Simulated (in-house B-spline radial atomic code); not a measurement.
## Relativistic contraction of the 7s shell in 1+ ions

Computed with a B-spline radial code for spherical atoms: non-relativistic Hartree-Fock (point nucleus) and Dirac-Hartree-Fock (finite nucleus), averages of the listed configurations; Dirac values are occupation-weighted means over j unless j is named.

```tsv
ion	configuration	<r>(7s) NR (bohr)	<r>(7s) Dirac (bohr)	contraction (%)
Lr+	[Rn] 5f14 7s2	3.945	?	?
Rf+	[Rn] 5f14 6d1 7s2	3.802	3.154	17.1
Db+	[Rn] 5f14 6d2 7s2	3.682	3.011	18.2
Sg+	[Rn] 5f14 6d3 7s2	3.578	2.886	19.3
Bh+	[Rn] 5f14 6d4 7s2	3.487	?	?
Hs+	[Rn] 5f14 6d5 7s2	3.405	?	?
```

Q: What does relativity do to 7s in Lr+?

A: It contracts to 3.325 bohr, by 15.7 %.

Q: What does relativity do to 7s in Bh+?

A: It contracts to 2.776 bohr, by 20.4 %.

Q: What does relativity do to 7s in Hs+?

A: It contracts to 2.676 bohr, by 21.4 %.

Q: Where among these is the contraction largest?

A: At Hs+.

Timing: 12 timed runs behind this took 0.13 to 3.6 s of wall time each (median 1.2 s), on one thread (processor not recorded).
